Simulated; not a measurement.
BC3. Total charge 0; doublet. Geometry PBE-D4/def2-TZVP.

Cartesian coordinates in Å:
```
B -0.896 0.709 -1.316
C 0.541 -1.042 0.471
C 0.474 0.243 1.034
C -0.119 0.090 -0.190
```

At r2SCAN-D4/def2-TZVP, PBE0-D4/def2-TZVP the charge 0 doublet is spin-contaminated (final ⟨S²⟩ up to 1.20, 0.75 for a pure state). Another isomer (quartet) lies 1.32 eV lower at PBE0-D4/def2-TZVP; other spin states weren't run for this one.

Problem. Estimate the α-spin orbital energies around the gap (eV) with PBE-D4/def2-TZVP, BLYP-D4/def2-TZVP, r2SCAN-D4/def2-TZVP, PBE0-D4/def2-TZVP.

Solution. 
| orbital | PBE-D4/def2-TZVP | BLYP-D4/def2-TZVP | r2SCAN-D4/def2-TZVP | PBE0-D4/def2-TZVP |
| --- | --- | --- | --- | --- |
| HOMO−9 | -271.27 | -271.88 | -275.48 | -280.78 |
| HOMO−8 | -180.53 | -180.98 | -183.53 | -187.68 |
| HOMO−7 | -23.89 | -23.65 | -25.05 | -26.81 |
| HOMO−6 | -16.16 | -15.98 | -16.85 | -18.33 |
| HOMO−5 | -12.79 | -12.62 | -13.56 | -15.04 |
| HOMO−4 | -10.89 | -10.76 | -11.52 | -12.90 |
| HOMO−3 | -10.55 | -10.31 | -10.78 | -11.85 |
| HOMO−2 | -7.61 | -7.44 | -7.96 | -9.18 |
| HOMO−1 | -7.00 | -6.88 | -7.45 | -8.38 |
| HOMO | -6.58 | -6.48 | -6.91 | -7.80 |
| LUMO | -5.48 | -5.26 | -4.93 | -4.17 |
| LUMO+1 | -3.63 | -3.49 | -3.29 | -2.50 |
| LUMO+2 | -2.20 | -2.07 | -1.94 | -1.20 |
| LUMO+3 | -1.03 | -0.88 | -0.36 | 0.30 |
| LUMO+4 | 1.15 | 1.20 | 2.11 | 1.81 |
| LUMO+5 | 2.04 | 2.15 | 2.99 | 2.82 |
| β HOMO | -6.43 | -6.31 | -6.75 | -7.61 |
| β LUMO | -5.82 | -5.78 | -5.69 | -5.02 |

Wall times with 4 atoms in the input: BLYP-D4/def2-TZVP single point, 2.1 s; PBE0-D4/def2-TZVP single point, 2.7 s; PBE-D4/def2-TZVP single point, 3.4 s; r2SCAN-D4/def2-TZVP single point, 4 s. They ran on 4 threads of Arm Neoverse V1. Launch command: `dft run in.yaml --threads 4 --pin off --events-out ev --progress --plain --max-ram 3916MiB`. This isn't a like-for-like benchmark. The hosts were shared, and the program was a development build.
